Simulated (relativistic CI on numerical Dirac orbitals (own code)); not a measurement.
Radial Dirac CI calculation of Ts II.

Command:

```sh
python run_levels.py task.json out
```

Input:

```
atom Ts  Z=117  charge=1  electrons=116
nucleus A=294  rms_radius_fm=6.1289
hamiltonian dirac-coulomb  breit=off  qed=off  c_scale=1
orbitals kli  potential=per-configuration
slater_scale 1
correlation none
mixing on
grid step=0.0125 r_max=196.9
scf mixing=0.4 start=green max_iterations=150 tolerance=1e-10 node_fill=0.05
configurations
  [Rn] 5f14 6d10 7s2 7p4
  [Rn] 5f14 6d10 7s2 7p3 7d
  [Rn] 5f14 6d10 7s2 7p3 8s
end
```

Output:

```
SCF 1: [Rn] 5f14 6d10 7s2 7p4
 iter      energy (Ha)   residual   last orbital (Ha)
    1    -53439.805944   3.39e+00     -0.83902
    2    -53483.507071   1.63e+00     -0.55149
    3    -53490.498829   6.32e-01     -0.52455
    4    -53491.796152   5.78e-02     -0.55360
    5    -53491.798383   2.84e-02     -0.53930
    6    -53491.810755   1.11e-02     -0.54161
    7    -53491.814208   2.40e-03     -0.54484
    8    -53491.813747   2.59e-04     -0.54414
    9    -53491.813797   1.28e-04     -0.54415
   10    -53491.813819   3.55e-07     -0.54419
   11    -53491.813819   2.66e-07     -0.54419
   12    -53491.813819   5.02e-09     -0.54419
   13    -53491.813819   2.43e-09     -0.54419
   14    -53491.813819   3.23e-10     -0.54419
   15    -53491.813819   1.92e-10     -0.54419
   16    -53491.813819   1.83e-11     -0.54419
SCF 2: [Rn] 5f14 6d10 7s2 7p3 7d
 iter      energy (Ha)   residual   last orbital (Ha)
    1    -53439.899094   3.39e+00     -0.30143
    2    -53483.066603   1.63e+00     -0.23083
    3    -53490.075705   6.33e-01     -0.22682
    4    -53491.369098   5.28e-02     -0.23400
    5    -53491.362790   6.86e-02     -0.22705
    6    -53491.383591   1.71e-02     -0.22947
    7    -53491.388816   3.99e-03     -0.23068
    8    -53491.388077   1.71e-04     -0.23040
    9    -53491.388176   1.35e-04     -0.23040
   10    -53491.388149   2.13e-06     -0.23040
   11    -53491.388149   1.18e-06     -0.23040
   12    -53491.388149   5.57e-08     -0.23040
   13    -53491.388149   9.58e-09     -0.23040
   14    -53491.388149   1.79e-09     -0.23040
   15    -53491.388149   1.02e-09     -0.23040
   16    -53491.388149   2.27e-10     -0.23040
   17    -53491.388149   4.34e-12     -0.23040
SCF 3: [Rn] 5f14 6d10 7s2 7p3 8s
 iter      energy (Ha)   residual   last orbital (Ha)
    1    -53440.060084   3.39e+00     -0.41316
    2    -53483.160794   1.63e+00     -0.33438
    3    -53490.192358   6.28e-01     -0.32710
    4    -53491.471461   5.42e-02     -0.33649
    5    -53491.464503   6.23e-02     -0.32866
    6    -53491.484810   1.53e-02     -0.33129
    7    -53491.489778   4.84e-03     -0.33276
    8    -53491.488910   1.96e-04     -0.33238
    9    -53491.488921   5.52e-05     -0.33235
   10    -53491.488905   2.09e-06     -0.33235
   11    -53491.488905   3.09e-07     -0.33235
   12    -53491.488905   1.96e-08     -0.33235
   13    -53491.488905   4.81e-09     -0.33235
   14    -53491.488905   4.89e-10     -0.33235
   15    -53491.488905   7.61e-11     -0.33235
orbital energies (Ha): 6s -7.8381  6p1/2 -6.1606  6p3/2 -3.6710  6d3/2 -1.6584  6d5/2 -1.4316  7s -1.2839  7p1/2 -0.8556  7p3/2 -0.5442
configuration averages (Ha): Dirac-Coulomb, Breit, QED
  7p4                         -53491.813819    0.000000    0.000000
  7p3 7d                      -53491.388149    0.000000    0.000000
  7p3 8s                      -53491.488905    0.000000    0.000000
levels: no., configuration, term, J, E (cm-1), weight
   1 7p4                    3P   2                0.0  0.71
   2 7p4                    1S   0            11542.4  0.61
   3 7p3 8s                 3P*  2            42018.6  0.45
   4 7p3 8s                 1P*  1            45663.5  0.27
   5 7p3 7d                 3D*  2            61068.0  0.35
   6 7p3 7d                 3F*  4            62689.3  0.47
   7 7p3 7d                 3F*  3            62995.9  0.27
   8 7p3 7d                 3P*  0            64710.6  0.58
   9 7p3 7d                 3P*  1            64913.0  0.32
  10 7p3 7d                 3D*  2            66364.2  0.32
  11 7p3 7d                 3D*  3            72472.5  0.38
  12 7p4                    3P   1            74032.0  1.00
  13 7p3 7d                 3D*  1            75704.2  0.44
  14 7p4                    1D   2            79508.1  0.71
lowest total energy -53492.055272 Ha
end: converged
```

Against the reference input this run has: QED terms off, Breit term off, SCF tolerance 1e-10. The reference run ends at -53330.102769 Ha with Breit and QED terms.

With so few configurations and no correlation, terms lie too far apart (by 10 to 50 % or more near neutrality), their order can be wrong, and levels of other configurations are missing.
